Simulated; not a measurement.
Excited configurations of neutral americium: one electron is placed in a higher orbital outside [Rn] 5f7 7s1. The ground configuration is [Rn] 5f7 7s2. All-electron calculation, scalar-relativistic Kohn-Sham, SCAN, spin-unpolarised, spherical densities, finite nucleus; meta-GGA in the generalised Kohn-Sham scheme; Fermi nuclear charge, rms radius 5.9048 fm. Program: a radial shooting solver on a logarithmic mesh with Libxc functionals. Excitation = E - E(ground); binding = E(ion) - E, where the ion is the core of charge +1; n* = 1/sqrt(2 binding) in atomic units, and the quantum defect is n - n*.

| outer orbital | excitation (eV) | binding (eV) | n* | eigenvalue (eV) |
|---|---|---|---|---|
| 6d | 2.856 | 3.647 | 1.931 | -0.957 |
| 6f | 5.650 | 0.854 | 3.993 | -0.385 |
| 7p | 3.269 | 3.234 | 2.051 | -1.662 |
| 7d | 5.155 | 1.348 | 3.177 | -0.641 |
| 7f | 5.920 | 0.584 | 4.828 | -0.328 |

The Delta-SCF ionisation energy is 6.503 eV (NIST Atomic Spectra Database: 5.974 eV, measured). Self-interaction in the functional shifts the binding energies and quantum defects, so they are the method's values and not measured ones. Spin polarisation and multiplet splitting are left out, so open shells lie too high by an amount that depends on their filling. Spin-orbit splitting is averaged out at the scalar-relativistic level.

Beside tabulated values, note that spin-unpolarised runs miss the spin-polarisation part of the exchange energy of open shells, and scalar-relativistic runs lack spin-orbit coupling.

Cost: 7 timed runs behind this needed 0.18 to 0.28 s of wall time each (median 0.2 s), on one thread (processor not recorded).
